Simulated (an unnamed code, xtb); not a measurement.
One start relaxed at several levels (xtb for GFN2-xTB, else the unnamed code in def2-TZVP with def2 ECPs; correlated levels with the program's default frozen cores; the unnamed code runs restricted): InH(SiH3)2, start shape: T-shaped, trans H/Si.

```xyz
10

In     0.3824    -0.2169     1.5292
H      0.9446     0.9747     2.7835
Si    -0.4397    -1.9597    -0.3052
H     -0.6660    -1.2569    -1.5879
H      0.5917    -3.0046    -0.4912
H     -1.7029    -2.5882     0.1417
Si     0.2420     1.7403    -0.2673
H      0.6471     3.0177     0.3610
H      1.1477     1.4387    -1.3984
H     -1.1469     1.8550    -0.7655
```
Charge 0, spin multiplicity 1.

MP2 started from a stationary point reached with PBE0/def2-TZVP with def2 ECPs. The start has about Cs symmetry, which a relaxation tends to keep; saddle points are then followed down their imaginary modes, and whether a run stops on one can hang on numerical noise. Bonds are judged by distance (1.2 times the sum of covalent radii, 1.32 for bridging hydrogen, 1.5 where pieces are held stiffly; atoms across a flat four-ring of two O, N, S or halogen bridges, and doubly bridged s-block atoms, are not joined).

```json
[
 {"level": "GFN2-xTB", "first stationary point": "probably a shallow saddle point (29i cm⁻¹; another run reaches a lower structure with the same bonds)", "lowering from it (kcal/mol)": "0.1", "final structure": "same bonds, planar with angles of 107°, 107° and 147°", "point group": "C2v", "In–Si bonds (Å)": "2.625", "In–H bonds (Å)": "1.834", "Si–H bonds (Å)": "1.478 to 1.482", "lowest mode (cm⁻¹)": "25", "rough cost (core-s, shared machine)": "-"},
 {"level": "PBE", "first stationary point": "not proven a minimum (small imaginary modes left: 10i cm⁻¹)", "lowering from it (kcal/mol)": "0.0", "final structure": "same bonds, trigonal planar", "point group": "Cs", "In–Si bonds (Å)": "2.597 to 2.599", "In–H bonds (Å)": "1.748", "Si–H bonds (Å)": "1.498 to 1.500", "lowest mode (cm⁻¹)": "10i", "rough cost (core-s, shared machine)": "100"},
 {"level": "PBE0", "first stationary point": "very flat minimum (lowest mode 9i cm⁻¹; its symmetry is not resolved)", "lowering from it (kcal/mol)": "0.0", "final structure": "same bonds, trigonal planar", "point group": "Cs", "In–Si bonds (Å)": "2.583 to 2.585", "In–H bonds (Å)": "1.734", "Si–H bonds (Å)": "1.489 to 1.491", "lowest mode (cm⁻¹)": "9i", "rough cost (core-s, shared machine)": "200"},
 {"level": "MP2", "first stationary point": "very flat minimum (lowest mode 7i cm⁻¹; its symmetry is not resolved)", "lowering from it (kcal/mol)": "0.0", "final structure": "same bonds, trigonal planar", "point group": "Cs", "In–Si bonds (Å)": "[?]", "In–H bonds (Å)": "[?]", "Si–H bonds (Å)": "[?]", "lowest mode (cm⁻¹)": "7i", "rough cost (core-s, shared machine)": "400 (from a pre-relaxed start)"}
]
```

Question: Estimate the withheld MP2 entries.

Answer: 
- MP2, In–Si bonds (Å): 2.564 to 2.566
- MP2, In–H bonds (Å): 1.717
- MP2, Si–H bonds (Å): 1.481 to 1.483
